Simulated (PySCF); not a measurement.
cyclopentadiene (C₅H₆), singlet, geometry from GFN2-xTB. Base run: DF-M062X/STO-3G in PySCF.

Here is a job for PySCF.
```python
from pyscf import gto, scf, dft

mol = gto.Mole()
mol.atom = '''
    C    -0.95598982    0.74046675   -0.18042087
    C     0.31928344    1.14654821   -0.13970851
    C     1.20795229   -0.02950479    0.09797824
    C     0.23662075   -1.16012643    0.18479847
    C    -1.00734246   -0.69251146    0.02117299
    H    -1.82488021    1.35495894   -0.33600955
    H     0.69211177    2.14781454   -0.25441902
    H     1.78839080    0.07895790    1.01681441
    H     1.92285294   -0.16960675   -0.71579165
    H     0.53709637   -2.17783852    0.35412135
    H    -1.91871680   -1.26351985    0.03236258
'''
mol.basis = 'sto-3g'
mol.verbose = 4
mol.build()

mf = dft.RKS(mol)
mf.xc = 'm062x'
mf = mf.density_fit(auxbasis='def2-universal-jkfit')
mf.kernel()
```

Variants of this job, named by their change:

```json
[
 {"change": "base", "basis functions": "31", "E (Eh)": "-191.72881", "HOMO (eV)": "-5.63", "HOMO-LUMO gap (eV)": "9.12", "dipole (D)": "0.51", "core-seconds (rough)": "5"},
 {"change": "basis = pcseg-0", "basis functions": "57", "E (Eh)": "-193.53864", "HOMO (eV)": "-7.60", "HOMO-LUMO gap (eV)": "8.17", "dipole (D)": "0.54", "core-seconds (rough)": "9"},
 {"change": "basis = 6-31G", "basis functions": "57", "E (Eh)": "-193.96238", "HOMO (eV)": "-7.24", "HOMO-LUMO gap (eV)": "8.09", "dipole (D)": "0.53", "core-seconds (rough)": "10"},
 {"change": "basis = def2-SV(P)", "basis functions": "?", "E (Eh)": "?", "HOMO (eV)": "?", "HOMO-LUMO gap (eV)": "7.98", "dipole (D)": "?", "core-seconds (rough)": "20"},
 {"change": "basis = cc-pVDZ", "basis functions": "100", "E (Eh)": "-194.02431", "HOMO (eV)": "-7.34", "HOMO-LUMO gap (eV)": "7.98", "dipole (D)": "0.48", "core-seconds (rough)": "20"},
 {"change": "basis = 6-31G**", "basis functions": "100", "E (Eh)": "-194.00923", "HOMO (eV)": "-7.21", "HOMO-LUMO gap (eV)": "8.03", "dipole (D)": "0.46", "core-seconds (rough)": "20"},
 {"change": "basis = pcseg-1", "basis functions": "100", "E (Eh)": "-193.96914", "HOMO (eV)": "-7.53", "HOMO-LUMO gap (eV)": "7.90", "dipole (D)": "0.53", "core-seconds (rough)": "20"},
 {"change": "basis = 6-31+G*", "basis functions": "?", "E (Eh)": "?", "HOMO (eV)": "?", "HOMO-LUMO gap (eV)": "?", "dipole (D)": "0.51", "core-seconds (rough)": "20"},
 {"change": "basis = 6-311G**", "basis functions": "126", "E (Eh)": "-194.05634", "HOMO (eV)": "-7.43", "HOMO-LUMO gap (eV)": "7.96", "dipole (D)": "0.48", "core-seconds (rough)": "20"},
 {"change": "basis = aug-pcseg-1", "basis functions": "169", "E (Eh)": "?", "HOMO (eV)": "?", "HOMO-LUMO gap (eV)": "?", "dipole (D)": "0.48", "core-seconds (rough)": "30"},
 {"change": "basis = aug-cc-pVDZ", "basis functions": "169", "E (Eh)": "?", "HOMO (eV)": "?", "HOMO-LUMO gap (eV)": "?", "dipole (D)": "0.48", "core-seconds (rough)": "30"},
 {"change": "basis = pc-2", "basis functions": "234", "E (Eh)": "-194.08876", "HOMO (eV)": "-7.51", "HOMO-LUMO gap (eV)": "7.84", "dipole (D)": "0.48", "core-seconds (rough)": "60"},
 {"change": "basis = cc-pVTZ", "basis functions": "234", "E (Eh)": "-194.07823", "HOMO (eV)": "-7.47", "HOMO-LUMO gap (eV)": "7.91", "dipole (D)": "0.47", "core-seconds (rough)": "100"}
]
```

Q: Some entries are withheld; supply them.

A: 
- basis = def2-SV(P), basis functions: 82
- basis = def2-SV(P), E (Eh): -193.84877
- basis = def2-SV(P), HOMO (eV): -7.45
- basis = def2-SV(P), dipole (D): 0.49
- basis = 6-31+G*, basis functions: 102
- basis = 6-31+G*, E (Eh): -194.00865
- basis = 6-31+G*, HOMO (eV): -7.44
- basis = 6-31+G*, HOMO-LUMO gap (eV): 7.79
- basis = aug-pcseg-1, E (Eh): -193.97538
- basis = aug-pcseg-1, HOMO (eV): -7.48
- basis = aug-pcseg-1, HOMO-LUMO gap (eV): 7.39
- basis = aug-cc-pVDZ, E (Eh): -194.03391
- basis = aug-cc-pVDZ, HOMO (eV): -7.46
- basis = aug-cc-pVDZ, HOMO-LUMO gap (eV): 7.44

Totals compare only among sets that treat the same electrons; sets with core potentials leave the core out.
